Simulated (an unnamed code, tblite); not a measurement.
Removing an electron: C₁₀H₂₄O₆Ti (relaxed from a model of cis-Ti(OEt)2(moe)2, whose bonding it doesn't keep). Charge 0, multiplicity 1. Geometry: PBE-D4/def2-SVP. The unnamed code, gas phase; energy differences of separate SCF runs; the oxidised species was run as a doublet alone.

```xyz
41

Ti    0.183    0.855    0.261
O     1.891    1.437    0.296
C     2.695    2.210   -0.562
C     3.489    1.323   -1.516
H     2.057    2.922   -1.139
H     3.389    2.823    0.060
H     4.124    1.933   -2.191
H     4.144    0.629   -0.951
H     2.798    0.712   -2.132
O     0.346   -0.828    1.059
C     0.896   -1.039    2.339
C     0.822   -2.513    2.727
H     1.960   -0.697    2.360
H     0.359   -0.418    3.100
H     1.255   -2.679    3.735
H    -0.230   -2.867    2.742
H     1.381   -3.142    2.004
O    -0.498    1.678   -1.265
C    -0.547    1.279   -2.596
C    -0.566   -0.248   -2.666
O     0.359   -0.677   -1.672
C     0.559   -2.078   -1.603
H     0.345    1.662   -3.152
H    -1.449    1.682   -3.116
H    -0.268   -0.620   -3.674
H    -1.581   -0.650   -2.429
H    -0.411   -2.622   -1.531
H     1.109   -2.441   -2.500
H     1.137   -2.268   -0.682
O    -0.625    1.848    1.583
C    -2.007    2.058    1.679
C    -2.741    0.725    1.655
O    -2.391    0.077    0.436
C    -2.712   -1.299    0.425
H    -2.369    2.689    0.831
H    -2.255    2.592    2.627
H    -3.848    0.866    1.722
H    -2.416    0.104    2.525
H    -2.113   -1.862    1.176
H    -3.799   -1.463    0.616
H    -2.470   -1.691   -0.581
```

The xTB rows come from tblite. Correlated methods freeze 21 core orbitals; core or outer-core shells of Ti are correlated, in sets that lack core-valence functions. Single mean-field runs in def2-TZVP are fitted with def2-universal-jkfit. HOMO above LUMO, or a gap near zero within one spin, warns that the state may not be the lowest or that an electron is smeared out.

```tsv
level	−HOMO (eV)	vertical IE (eV)	−LUMO (eV)	HOMO–LUMO gap (eV)	remarks
GFN1-xTB	11.12	13.41	8.03	3.09	–
GFN2-xTB	9.58	11.95	6.10	3.48	–
PBE-D4/def2-TZVP	5.46	7.77	1.73	3.73	gap within one spin near zero (+1 doublet)
PBE0-D4/def2-TZVP	6.94	8.39	0.79	6.15	–
B2PLYP/def2-TZVP	–	8.57	–	–	test for broken spin undecided (singlet)
```

Relaxing the oxidised species (PBE-D4/def2-SVP) changes its energy by -0.23 eV at PBE-D4/def2-TZVP, so the adiabatic ionisation energy to this nearest minimum is 7.54 eV. At PBE0-D4/def2-TZVP it is 7.94 eV.    Raw xTB energy differences between charge states are shifted by several eV; the methods need an empirical correction for them.

Run times (inputs of 41 atoms), wall time on AMD EPYC 7R13, for example: PBE-D4/def2-TZVP single point in the unnamed code (3 runs), 3.9 to 11 s each on one NVIDIA H100 GPU, with 2 threads; PBE0-D4/def2-TZVP single point in the unnamed code (2 runs), 11 to 13 s each on one NVIDIA H100 GPU, with 2 threads. The hosts and some GPUs were shared with other jobs. The unnamed code was a development build.
